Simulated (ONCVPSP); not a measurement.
## Pseudopotential generation for Dy: ONCV, PBE, scalar-relativistic.

ONCVPSP 4.0.1 input, shortened (lines: element, Z, core and valence counts, functional; n l f; lmax; l rc ep ncon nbas qcut; lloc lpopt rc5 dvloc0; l nproj debl; icmod fcfact rcfact), PBE, scalar-relativistic:

```
  Dy 66.00   12    2        4      upf
    1    0    2.00
    2    0    2.00
    2    1    6.00
    3    0    2.00
    3    1    6.00
    3    2   10.00
    4    0    2.00
    4    1    6.00
    4    2   10.00
    4    3    9.00
    5    0    2.00
    5    1    6.00
    5    2    2.00
    6    0    1.00
    3
    0    3.20    0.00    4    7    1.80
    1    2.95    0.39    3    8    2.60
    2    3.30    0.00    4    8    4.30
    3    3.05    0.27    4    9    3.10
    4    5    1.95    0.00
    0    2    1.30
    1    2    0.50
    2    2    0.80
    3    2    3.00
    3    2.00    1.65
```

All-electron outer shells of the reference configuration (PBE, scalar-relativistic, ld1.x):

```tsv
shell	level (eV)	outermost node (bohr)	outermost maximum (bohr)
4f	-7.89	–	0.53
6s	-3.87	1.55	3.35
5d	-1.62	0.76	1.96
```

**Question.** Is a potential produced?

**Answer.** No. ONCVPSP 4.0.1 stopped with "sratom123: lschfb convergence ERROR n,l,iter= 4 3 4": the all-electron bound-state solver failed for one shell.

Timing: the ONCVPSP run behind this lasted 0.05 s of wall time on one thread (processor not recorded).
